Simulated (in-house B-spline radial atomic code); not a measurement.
## Response and correlation of the fermium ion Fm⁷²⁺

Closed shell [Ar] 3d10. Computed with an all-electron radial atomic-structure program (B-spline basis): Dirac-Hartree-Fock, relativistic RPA (time-dependent Dirac-Hartree-Fock) for the response and second-order many-body perturbation theory for correlation, no-pair Dirac-Coulomb Hamiltonian, finite nucleus.

```json
{"multipole (bohr³, bohr⁵, bohr⁷)": "dipole", "uncoupled": "0.00047218", "coupled RPA": "0.00046507"}
{"multipole (bohr³, bohr⁵, bohr⁷)": "quadrupole", "uncoupled": "1.1671e-05", "coupled RPA": "1.189e-05"}
{"multipole (bohr³, bohr⁵, bohr⁷)": "octupole", "uncoupled": "4.2415e-07", "coupled RPA": "?"}
```

Problem. What is the coupled octupole polarisability?

Solution. 4.3393e-07 atomic units, +2 % against the uncoupled value.

Problem. Which subshells carry the dipole polarisability?

Solution. 3d5/2 48.1 %, 3d3/2 29.3 %, 3p3/2 17.4 %.

Problem. What does the dipole shielding factor come to?

Solution. The dipole shielding factor is 0.281, against the exact N/Z = 28/100 = 0.280 of the non-relativistic theorem.

Dipole polarisability at imaginary frequency:

| u (Eh) | α(iu) (bohr³) |
| --- | --- |
| 0 | 0.0004651 |
| 31.2 | 0.0004519 |
| 93.6 | 0.0003704 |
| 187 | 0.0002364 |
| 312 | 0.000132 |
| 624 | 4.617e-05 |
| 1250 | 1.373e-05 |
| 3120 | 2.471e-06 |

Problem. What dispersion coefficients follow for two such ions (the dispersion part alone)?

Solution. C6 = (3/π)∫α(iu)²du = 3.118e-05 hartree·bohr⁶ and C8 = 4.163e-06 hartree·bohr⁸.

Lowest J = 1 odd-parity excitations:

```tsv
energy (eV)	oscillator strength	leading channel	weight
3674.4	0.22	3d3/2 → p1/2	1.0
3910.6	0.292	3d5/2 → p3/2	0.99
4095.3	0.404	3p3/2 → s1/2	0.986
4193.7	0.0416	3d3/2 → p3/2	0.995
4482.8	0.00564	3d5/2 → f5/2	0.961
4561.5	3.68	3d5/2 → f7/2	0.934
4809.1	4.32	3d3/2 → f5/2	0.975
5018.7	0.119	3p3/2 → d3/2	0.996
```

Second-order correlation energy by the highest angular momentum of the excited pair (hartree): s -0.04178, p -0.2582, d -0.5013, f -0.5655, g -0.1875, h -0.08142, i -0.03675, k -0.01857.

Problem. What is the second-order correlation energy at the partial-wave limit?

Solution. The listed waves sum to -1.6909 hartree; extrapolating the increments as (l + 1/2)⁻⁴ gives -1.7289 hartree, -1.68 eV per electron.

The calculation behind this needed 9.7 s on one thread (processor not recorded).
